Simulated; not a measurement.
Born–Oppenheimer molecular dynamics of C$_{2}$H$_{3}$F$_{2}$N$_{3}$ (10 atoms, charge 0, multiplicity 1). It starts from a relaxed structure.

Theory: UKS B3LYP-D4/STO-3G.

* ensemble: NVE (velocity Verlet)
* time step: 0.5 fs
* steps asked: 232
* starting velocities drawn for: 400 K
* seed: 617286

First frame:

```xyz
10
Properties=species:S:1:pos:R:3
N 0.176 -3.181 -0.431
C 0.193 -2.072 0.033
N 0.335 -0.775 0.558
C -0.163 0.356 -0.369
N -0.080 1.607 0.493
F -1.484 0.174 -0.775
F 0.647 0.357 -1.507
H -0.136 -0.681 1.499
H 0.958 1.760 0.648
H -0.363 2.405 -0.145
```

Question: How far do the bonds stretch over the last three quarters of this one trajectory? (Pairs bonded in most of those frames.)

Answer: 
| bond | mean (Å) | spread (Å) | shortest | longest |
| --- | --- | --- | --- | --- |
| N1–C2 | 1.204 | 0.017 | 1.18 | 1.23 |
| C2–N3 | 1.408 | 0.017 | 1.36 | 1.44 |
| N3–C4 | 1.555 | 0.038 | 1.48 | 1.61 |
| N3–H8 | 1.057 | 0.010 | 1.04 | 1.07 |
| C4–N5 | 1.519 | 0.030 | 1.45 | 1.59 |
| C4–F6 | 1.394 | 0.035 | 1.33 | 1.46 |
| C4–F7 | 1.398 | 0.011 | 1.38 | 1.42 |
| N5–H9 | 1.061 | 0.017 | 1.03 | 1.09 |
| N5–H10 | 1.061 | 0.018 | 1.03 | 1.10 |

Mean temperature of the second half: 203 K. The conserved energy stayed within 0.22 meV per atom of its start (net change 0.17 meV per atom), so the integration is sound. Over the second half the temperature averaged 0.51 of the 400 K drawn at the start: a run that starts near a minimum puts about half its kinetic energy into the potential. A run of 0.12 ps of so small a system gives no equilibrium averages. Limits of this set-up: minimal basis.

Time of the run: 14 min on 1 thread of Arm Neoverse V2 (shared host), peak memory 0.14 GiB.
